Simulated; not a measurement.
`CB[SiH2]N` + `BNC` → `BN(C)[SiH2]N` + `BC`  (cleavage of the Si–B bond)

Computed with an electronic-structure code on PBE0-D4/def2-TZVP structures; ΔE is electronic, products minus reactants. CCSD(T)/CBS is the MP2 limit (def2-TZVPP, def2-QZVPP) plus CCSD(T) − MP2 in def2-TZVPP, frozen cores. This one scheme is used for every species. DFT in def2-TZVPP. Each species was taken in one conformer, which may not be the lowest.

`CB[SiH2]N`:

```xyz
12

C    -0.192   -0.224   -2.105
B     0.434   -0.377   -0.690
Si   -0.410    0.401    0.963
N     0.656    0.308    2.318
H    -1.017    0.484   -2.200
H    -0.574   -1.221   -2.377
H     0.566   -0.007   -2.865
H     1.429   -1.048   -0.597
H    -1.726   -0.309    1.141
H    -0.778    1.834    0.769
H     0.381    0.671    3.216
H     1.233   -0.511    2.425
```

`BNC`:

```xyz
9

B    -1.123    0.458   -0.716
N    -0.324    0.171    0.376
C     0.992   -0.423    0.356
H    -0.718    0.201   -1.814
H    -2.197    0.954   -0.531
H    -0.661    0.386    1.302
H     1.277   -0.619   -0.677
H     1.740    0.242    0.798
H     1.014   -1.370    0.905
```

`BN(C)[SiH2]N`:

```xyz
14

B    -0.546   -1.567   -0.144
N    -0.482   -0.181   -0.264
C    -1.516    0.575   -0.960
Si    0.816    0.815    0.390
N     2.059   -0.006    1.215
H    -1.475   -2.156   -0.625
H     0.323   -2.153    0.436
H    -1.098    1.127   -1.809
H    -2.283   -0.103   -1.334
H    -1.992    1.302   -0.293
H     0.180    1.777    1.327
H     1.412    1.542   -0.761
H     2.720   -0.565    0.702
H     1.882   -0.406    2.122
```

`BC`:

Z-matrix (Å, degrees):
```
C
B 1 1.548
H 1 1.091 2 115.2
H 1 1.105 2 103.3 3 -114.8
H 1 1.091 2 115.2 3 130.4
H 2 1.199 1 120.9 3 -157.0
H 2 1.199 1 120.9 3 26.7
```

| level | ΔE (kcal/mol) | difference from CCSD(T)/CBS |
| --- | --- | --- |
| PBE-D4 | -13.1 | 4.4 |
| r2SCAN-D4 | -16.0 | 1.5 |
| PBE0-D4 | -14.5 | 3.0 |
| ωB97X-V | -16.6 | 0.9 |
| B2PLYP | -17.2 | 0.3 |
| PBE | -12.0 | 5.5 |
| r2SCAN | -15.8 | 1.7 |
| PBE0 | -13.6 | 3.9 |
| MP2/def2-TZVPP | -20.0 | -2.5 |
| SCS-MP2/def2-TZVPP | -19.5 | -2.0 |
| CCSD/def2-TZVPP | -17.6 | -0.1 |
| HF/def2-QZVPP | -18.7 | -1.2 |
| MP2/def2-QZVPP | -19.9 | -2.4 |
| SCS-MP2/def2-QZVPP | -19.4 | -1.9 |
| HF/CBS(def2) | -18.7 | -1.2 |
| MP2/CBS(def2) | -19.7 | -2.2 |
| CCSD(T)/CBS | -17.5 | 0 |

Largest T1 diagnostic among the species: 0.012.

The D4 term adds −1.7 kcal/mol with B3LYP and −0.9 kcal/mol with PBE0; it sums over pairs of atoms, weighted by their polarisabilities, and B3LYP, whose exchange is more repulsive, gets the larger term. From PBE to PBE0 (25 % exact exchange), in def2-TZVPP and without D4, ΔE moves by −1.6 kcal/mol.

B3LYP here is the variant with VWN-RPA as its local correlation; programs differ in this.

CCSD(T)/CBS has its own doubt, a few kJ/mol and more with outer-core shells, so smaller differences from it don't rank the levels.

Wall times of runs on species here (7 to 14 atoms): PBE0-D4/def2-TZVPP single point (4 runs), 0.85 to 4.1 s each; r2SCAN-D4/def2-TZVPP single point (4 runs), 1.5 to 6.5 s each; wB97X-V/def2-TZVPP single point (4 runs), 2.5 to 12 s each; PBE0-D4/def2-TZVP relaxation (4 runs), 4.7 s to 2.5 min each; MP2/def2-QZVPP single point (3 runs), 4.6 to 34 s each; CCSD(T)/def2-TZVPP single point (4 runs), 7 s to 9.4 min each. They ran on 2 to 4 threads of Arm Neoverse V2 (where recorded). Some hosts were shared with other jobs. The program was a development build.
